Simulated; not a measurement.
Two isomers of CH7ClGeSi: A = `ClC[SiH2][GeH3]`, B = `[CH3][GeH2][SiH2]Cl`.

Computed with an electronic-structure code on PBE0-D4/def2-TZVP structures; ΔE is electronic, products minus reactants. CBS: MP2 limit from def2 TZ/QZ plus the TZ coupled-cluster correction, frozen cores. Functionals use def2-TZVPP. B3LYP here is the variant with VWN-RPA as its local correlation; programs differ in this. For Ge outer-core shells are correlated without core-valence functions, which leaves a few kJ/mol of doubt a bond. Scalar relativity is left out up to krypton. One conformer a species, not always the lowest.

Task: Which isomer does CCSD(T)/CBS put lower? Give the gap. (Estimate.)

Result: the program gave: B, by 156.1 kJ/mol.

Task: Give E(B) − E(A) in kJ/mol with r2SCAN-D4, MP2/def2-TZVPP, CCSD(T)/def2-TZVPP, B3LYP, ωB97M-V, HF/def2-TZVPP, B3LYP-D4. (An estimate is asked.)

Result: Computed: r2SCAN-D4 -155.9, MP2/def2-TZVPP -162.3, CCSD(T)/def2-TZVPP -155.0, B3LYP -153.8, ωB97M-V -153.7, HF/def2-TZVPP -161.5, B3LYP-D4 -152.0. None reverses the order clearly.

Largest T1 diagnostic: 0.011.

From PBE to PBE0 (25 % exact exchange), in def2-TZVPP and without D4, E(B) − E(A) moves by −4.5 kJ/mol.

Wall-clock times of runs on species here (11 atoms): PBE0-D4/def2-TZVPP single point (2 runs), 4.2 to 4.4 s each; r2SCAN-D4/def2-TZVPP single point (2 runs), 6.5 s each; wB97M-V/def2-TZVPP single point (2 runs), 15 to 16 s each; CCSD(T)/def2-TZVPP single point (2 runs), 3.8 min each. They ran on 4 threads of Arm Neoverse V1. The hosts were shared, and the program was a development build.
